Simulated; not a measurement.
Species: Ac29+. Configuration: [Kr] 4d10 4f14. All-electron calculation, non-relativistic Kohn-Sham, LB94 model potential, spin-polarised, spherical densities, point nucleus; relativity is left out, which matters for an element this heavy. Program: a radial shooting solver on a logarithmic mesh with Libxc functionals.

Unscreened Slater integrals over Kohn-Sham orbitals (cm^-1). They are taken over the spin-up orbitals. Empty in this configuration: 5s.

| integral | value |
|---|---|
| F0(4f,4f) | 555680 |
| F2(4f,4f) | 288810 |
| F4(4f,4f) | 186990 |
| F6(4f,4f) | 136320 |
| F0(4f,4d) | 536930 |
| F2(4f,4d) | 267480 |
| F4(4f,4d) | 173280 |
| G1(4f,4d) | 287920 |
| G3(4f,4d) | 193150 |
| G5(4f,4d) | 140230 |
| F0(4f,4p) | 532580 |
| F2(4f,4p) | 266910 |
| G2(4f,4p) | 214590 |
| G4(4f,4p) | 155560 |
| F0(4f,4s) | 532000 |
| G3(4f,4s) | 177820 |
| F0(4f,5s) | 339620 |
| G3(4f,5s) | 32948 |
| F0(4d,4d) | 527360 |
| F2(4d,4d) | 270400 |
| F4(4d,4d) | 182890 |
| F0(4d,4p) | 523290 |
| F2(4d,4p) | 270200 |
| G1(4d,4p) | 334040 |
| G3(4d,4p) | 213660 |
| F0(4d,4s) | 522530 |
| G2(4d,4s) | 256250 |
| F0(4d,5s) | 337110 |
| G2(4d,5s) | 34305 |
| F0(4p,4p) | 520620 |
| F2(4p,4p) | 273950 |
| F0(4p,4s) | 519920 |
| G1(4p,4s) | 353460 |
| F0(4p,5s) | 336310 |
| G1(4p,5s) | 32517 |
| F0(4s,4s) | 519470 |
| F0(4s,5s) | 336100 |
| G0(4s,5s) | 23665 |
| F0(5s,5s) | 278700 |

Cost: the calculation behind this took 0.19 s on one thread (processor not recorded).
